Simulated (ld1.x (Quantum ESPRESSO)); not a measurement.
# LDA (PZ) ultrasoft dataset for At (Z = 85), scalar-relativistic all-electron reference.

- Element: At
- Generator: ld1.x (Quantum ESPRESSO) 7.5
- Type: ultrasoft
- Functional: LDA (PZ)
- Relativity: scalar-relativistic
- Frozen core: [Xe] 4f14 5d10
- Valence charge: 7
- Reference configuration: 6s2 6p4.5 (charge +0.5)
- Partial waves: 6s (bound): rcut 1.75, rcutus 1.90 bohr; 6s channel at 0.95 Ry: rcut 1.75, rcutus 1.90 bohr; 6p (bound): rcut 1.95, rcutus 2.25 bohr; 6p channel at -0.3 Ry: rcut 1.95, rcutus 2.25 bohr; 6d channel at -0.1 Ry: rcut 1.95, rcutus 2.35 bohr; 6d channel at 1.2 Ry: rcut 1.95, rcutus 2.35 bohr
- Local potential: all-electron potential smoothed inside 1.50 bohr (lloc = -1)
- Core correction: none
- Augmentation charge: PSQ, radius 1.90 bohr

All-electron outer shells of the reference configuration (LDA (PZ), scalar-relativistic, ld1.x):

| shell | level (eV) | outermost node (bohr) | outermost maximum (bohr) |
| --- | --- | --- | --- |
| 5d | -44.07 | 0.49 | 0.97 |
| 6s | -23.79 | 0.93 | 1.70 |
| 6p | -10.66 | 1.07 | 2.13 |

(1) Does the generator finish with these settings?

## Answers

(1) No. ld1.x (Quantum ESPRESSO) 7.5 stopped with "find_q: problem finding q": no Bessel wave vectors were found that match the logarithmic derivative at the chosen radius.

The calculation behind this lasted 0.15 s of wall time on one thread (processor not recorded).
